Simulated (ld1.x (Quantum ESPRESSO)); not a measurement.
## neptunium (Np): variants of one TM potential

Base potential:

ld1.x (Quantum ESPRESSO) 7.5 input, shortened:

```
&input
   title='Np', zed=93., rel=1, dft='PBESOL', iswitch=3,
   config='[Rn] 5f4 6d1 7s2 7p0'
 /
 &inputp
   pseudotype=2, tm=.true., lloc=0,
   nlcc=.false.
 /
4
6P  2  1   6.00   0.00  2.60  2.60  0.0
6D  3  2   1.00   0.00  3.10  3.10  0.0
5F  4  3   4.00   0.00  1.85  1.85  0.0
6S  1  0   2.00   0.00  1.45  1.45  0.0
 &test
   configts(1)='5f4 6s2 6p6 6d1 7s2 7p0'
 /
```

Occupied shells without a wave of their own: 7s. They enter only through the test configuration that unscreens the potential.

Cutoffs, loose and tight: the cutoffs (Ry, on a coarse ladder) from which the occupation-weighted sum of valence levels, in a spherical-Bessel basis at the reference potential, stays within 10 and 1 mRy of its value at 400 Ry. They do not see the model core or the augmentation charge, which bear on the density cutoff. Test errors are all-electron minus pseudo excitation energies from the reference, over the configurations 5f4 6s2 6p6 6d1 7s1 7p0; 5f4 6s2 6p6 6d1 7s0 7p0; 5f4 6s2 6p6 6d0 7s0 7p0; 5f4 6s2 6p6 6d1.5 7s1.5 7p0; 5f4 6s2 6p6 6d0 7s2 7p0; 5f3 6s2 6p6 6d1 7s2 7p0; 5f4 6s2 6p6 6d1 7s0 7p2. A dash means not determined; rows that change the core or the reference have their own tests.

On the changes marked as counting shells twice: ld1.x takes every shell without a wave as core, so the model core holds the marked electrons as well and exchange and correlation see them twice. This cancels in the reference configuration, but the file is broken for other ones, and its errors say nothing about a proper core correction.

```tsv
change	outcome	cutoff, loose	cutoff, tight	bound ghosts	largest test error (meV)
base	generated	90 Ry	110 Ry	none	-315
wave 6s (bound): rc 1.45 bohr becomes 6s (bound): rc 1.34 bohr	generated	90 Ry	140 Ry	none	-398
wave 6p (bound): rc 2.60 bohr becomes 6p (bound): rc 3.92 bohr	generated	90 Ry	110 Ry	none	-318
core correction a·sin(br)/r model core inside 1.72 bohr (7s counted twice)	generated	90 Ry	110 Ry	none	-1308
```

Task: What comes out with this change to the base: core [Rn], valence charge 7; reference 5f4 6d1 7s2 7p0; waves now 7s (bound): rc 2.85 bohr; 7p (bound): rc 3.90 bohr; 6d (bound): rc 3.20 bohr; 5f (bound): rc 1.55 bohr; local potential all-electron potential smoothed inside 3.00 bohr (lloc = -2); core correction Bessel-smoothed model core inside 0.80 bohr?

Result: outcome: generated; cutoff, loose: 100 Ry; cutoff, tight: 120 Ry; bound ghosts: none; largest test error (meV): -328.

Task: What comes out with this change to the base: all radii scaled by about 1.12 (s 1.62, p 2.92, d 3.48, f 2.08 bohr)?

Result: outcome: generated; cutoff, loose: 80 Ry; cutoff, tight: 100 Ry; bound ghosts: none; largest test error (meV): -460.

Task: What comes out with this change to the base: local potential all-electron potential smoothed inside 2.80 bohr (lloc = -1)?

Result: outcome: failed: run_pseudo: Errors in PS-KS equation. Cause: the pseudo-atom solver did not find the valence states with the expected number of nodes, which is the usual sign of a ghost state.

Cost: 7 timed runs behind this (1 unconverged or failed) lasted 0.65 to 4.1 s of wall time each (median 4 s), on one thread (processor not recorded).
